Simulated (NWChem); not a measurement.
```
                SMILES   formula  geometry optimised at
-  -------------------  --------  ---------------------
A  [CH3][Ga]([CH3])[F]   C2H6FGa    PBE-D3(BJ)/def2-SVP
B           C#CCC(=C)F     C5H5F          PBE0/def2-SVP
C      O1C(=O)O[SiH]1F   CHFO3Si    PBE-D3(BJ)/def2-SVP
D        [SiH]1(N)COC1  C2H7NOSi          PBE0/def2-SVP
```

Rank by dipole moment, lowest first, as NWChem gives it at BHandHLYP/6-31G*. Flexible species stand in one conformer each, which need not be the lowest.

B (1.43 D), A (2.83 D), D (3.36 D), C (4.05 D)
